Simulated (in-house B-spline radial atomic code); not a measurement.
Whole-atom quantities along the 32-electron series, configuration 1s2 2s2 2p6 3s2 3p6 3d10 4s2 4p1/2(2). Breit and QED terms are first order and not part of the total energy; the density at the nucleus is averaged over the nuclear charge. Computed with a radial B-spline atomic code at the basis-set limit: Dirac-Hartree-Fock, jj configuration that fills j = l - 1/2 first, finite nuclei.

For ions that NIST doesn't list, the configuration is carried over from the isoelectronic series.

```tsv
ion	Z	E/Z² (Eh)	Σ<r²> (bohr²)	n(0)/Z³ (bohr⁻³)	Lamb diamagnetic shielding (ppm)	repulsion over attraction	Breit energy (eV)	vacuum polarisation (eV)
Bh75+	107	-3.1733	0.5215	15.424	15315.5	0.051456	1637.22	-567.73
Hs76+	108	-3.1895	0.5073	16.387	15619.4	0.050699	1696.48	-606.44
Mt77+	109	-3.2059	0.49355	17.275	15930.5	0.049952	1757.59	-647.19
Ds78+	110	-3.2227	0.48022	18.273	16252.1	0.049208	1820.83	-691.17
Rg79+	111	-3.2399	0.4673	19.434	16585.5	0.048463	1886.39	-738.96
Cn80+	112	-3.2574	0.45477	20.624	16929.2	0.047724	1954.17	-789.99
Fl82+	114	-3.2938	0.43083	23.295	17653.2	0.046253	2097.12	-904.1
Mc83+	115	-3.3127	0.41937	24.846	18035.9	0.045518	2172.61	-968.28
Lv84+	116	-3.332	0.40825	26.438	18431.7	0.044788	2250.81	-1036.9
Ts85+	117	-3.3518	0.39744	28.211	18843.7	0.044057	2332.04	-1111.35
Og86+	118	-3.3722	0.38694	30.126	19272.1	0.043328	2416.41	-1191.76
```

Question: With what power of Z does the column «Σ<r²> (bohr²)» change over this range?

Answer: A fit of the logarithm of its size against log Z from Z = 107 to 118 has slope -3.05. Unscreened non-relativistic hydrogenic orbitals would give -2.

Run times: 11 timed runs behind this took 0.28 to 0.95 s of wall time each (median 0.42 s), on one thread (processor not recorded).
